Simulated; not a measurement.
Calculated with an electronic-structure code (gas phase, PBE0-D4/def2-TZVP geometries, no zero-point term in ΔE). CBS: MP2 limit from def2 TZ/QZ plus the TZ coupled-cluster correction, frozen cores. This one scheme is used for every species. Functionals use def2-TZVPP. B3LYP here is the variant with VWN-RPA as its local correlation; programs differ in this. Each species was taken in one conformer, which may not be the lowest.

Consider the ligand exchange at the Si–S bond: `C[SiH](F)S` + `N[SiH](Cl)Cl` → `C[SiH](F)N[SiH](Cl)Cl` + H₂S.

```tsv
species	B3LYP energy (Eh)
`C[SiH](F)S`	-828.88064
`N[SiH](Cl)Cl`	-1266.70464
`C[SiH](F)N[SiH](Cl)Cl`	-1696.16047
H₂S	-399.42676
```

Task: Work out ΔE.

Result: ΔE = (-1696.16047) + (-399.42676) − (-828.88064) − (-1266.70464) = -0.00195 Eh = -1.2 kcal/mol. CCSD(T)/CBS gives -3.2 kcal/mol.

Largest T1 diagnostic among the species: 0.011.

The D4 term adds −2.2 kcal/mol with B3LYP and −1.4 kcal/mol with PBE0; it sums over pairs of atoms, weighted by their polarisabilities, and B3LYP, whose exchange is more repulsive, gets the larger term. From PBE to PBE0 (25 % exact exchange), in def2-TZVPP and without D4, ΔE moves by −0.9 kcal/mol.

Wall times of runs on species here (3 to 13 atoms): PBE0-D4/def2-TZVPP single point (4 runs), 0.25 to 8 s each on 2 threads, plus one NVIDIA H100 GPU for one of the runs; PBE0-D4/def2-TZVP vibrational analysis (3 runs), 2.9 to 90 s each on 2 threads. The processor was AMD EPYC 7R13 (where recorded). Some hosts and some GPUs were shared with other jobs. The program was a development build.
